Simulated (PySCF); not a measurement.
Someone meant to run PBE/6-31G*, TDA in PySCF on C$_{2}$H$_{6}$Si (SMILES C=C[SiH3]), singlet, at a GFN2-xTB geometry.

Here is a job for PySCF.
```python
from pyscf import gto, scf, dft, tdscf

mol = gto.Mole()
mol.atom = '''
    Si    1.011826   -0.375663   -0.193238
    C    -0.610467    0.576653   -0.190940
    C    -1.650733    0.308695    0.582267
    H     1.250669   -0.902930   -1.540158
    H     0.941651   -1.474650    0.770086
    H     2.099995    0.538496    0.166794
    H    -0.689713    1.410009   -0.880671
    H    -2.565708    0.882276    0.552462
    H    -1.635261   -0.506011    1.288860
'''
mol.basis = '6-31g*'
mol.charge = 0
mol.spin = 0
mol.verbose = 3
mol.build()

mf = dft.RKS(mol)
mf.xc = 'pbe'
mf.kernel()
td = mf.TDDFT_TDA()
td.nstates = 5
td.kernel()
td.analyze()
```

What the program printed (banner, timings and long lists left out):

```
converged SCF energy = -368.979305250781
Traceback (most recent call last):
  File "input.py", line 24, in <module>
  File "site-packages/pyscf/scf/hf.py", line 1813, in __getattr__
AttributeError: 'RKS' object has no attribute 'TDDFT_TDA'
```

### Question
Diagnose this run.

### Answer
The class name is misspelt. The run stops with an error: `AttributeError: 'RKS' object has no attribute 'TDDFT_TDA'`. Mend: TDA.
```diff
 mf.kernel()
-td = mf.TDDFT_TDA()
+td = mf.TDA()
 td.nstates = 5
```
The mended run converges to -368.97931 Eh.
